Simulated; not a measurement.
Ideal-gas functions of CH₃BrOSi, SMILES `Br[SiH]1CO1` at 600 K and 1 bar, from a frequency run at PBE0-D4/def2-TZVP.

Molar mass 139.02 g/mol, point group C1 (symmetry number 1), electronic degeneracy 1, moments of inertia 38.095, 291.791, 295.252 u Å². Harmonic wavenumbers (cm⁻¹, unscaled): 186, 209, 416, 592, 724, 755, 777, 833, 1040, 1104, 1138, 1461, 2287, 3105, 3189.

Use S(trans) = R[1.5 ln M + 2.5 ln T − 1.1517]; rotational temperatures θ = 24.2544 K / I; S(rot) = R[ln(√π/σ · √(T³/θAθBθC)) + 1.5]; for each mode x = 1.438777 ν̃/T, S = R[x/(eˣ − 1) − ln(1 − e⁻ˣ)] and H = RT x/(eˣ − 1); 1 cm⁻¹ = 0.0119627 kJ/mol; R = 8.31446 J/(mol·K).

Question: By hand: the entropy, in J/(mol·K).

Answer: Translation 184.9. Rotation: θ = 0.6367, 0.0831, 0.0821 K, giving 119.6. Vibration, mode by mode: 15.10, 14.14, 8.67, 6.07, 4.70, 4.43, 4.25, 3.82, 2.58, 2.29, 2.15, 1.16, 0.22, 0.04, 0.03, in all 69.6. Electronic 0.0. Sum 374.1 J/(mol·K).

Question: By hand: H − E and G − E in kJ/mol, counted from the electronic energy.

Answer: Zero-point energy ½ × 17816 × 0.0119627 = 106.6; thermal vibration 23.6; translation, rotation and pV give 4 RT = 20.0. H − E = 150.2 kJ/mol, and G − E = 150.2 − 600 × 374.1/1000 = -74.3 kJ/mol.

Vibration gives 19 % of the entropy. The sum counts one conformer and one mirror image; others add a mixing term.

Wall times of runs on this molecule (7 atoms): PBE0-D4/def2-TZVP relaxation, 25 s; PBE0-D4/def2-TZVP vibrational analysis, 1.7 min. They ran on 2 threads of AMD EPYC 7B13. The hosts were shared, so the times are rough. The program was a development build.
